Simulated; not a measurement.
Al9+, 4 electrons, occupied as [He] 3d2 (not the ground configuration).

All-electron calculation, Dirac Kohn-Sham, PBE, spin-unpolarised, spherical densities, point nucleus; open shells fill j = l - 1/2 first. Program: a radial shooting solver on a logarithmic mesh with Libxc functionals.

Energy parts (eV):
| part | energy |
|---|---|
| total | -4730.054 |
| kinetic | 4747.465 |
| electron-nucleus | -9847.620 |
| Hartree | 609.254 |
| exchange-correlation | -239.153 |

Orbitals (lengths in bohr, moments of r in powers of bohr; <r^-3> diverges for s and p1/2; r(max) is where P^2 peaks):
orbital  occ.  eigenvalue (eV)   r(max)  <r^-3>      <r^4>  <1/r>
1s1/2       2        -1943.403  0.07801       -  0.0009146  12.73
3d3/2       2        -149.9994   0.8427   3.053      2.058  1.184
3d5/2       0        -149.9388   0.8432   3.041      2.062  1.184

The highest occupied level is 3d3/2 at -150.00 eV. Summed over all electrons, <r^2> = 2.284 bohr^2, which gives a Langevin (diamagnetic) susceptibility term of -1.81 x 10^-6 cm^3/mol.

Time and hardware: the calculation behind this took 0.05 s (wall time) on one thread (processor not recorded).
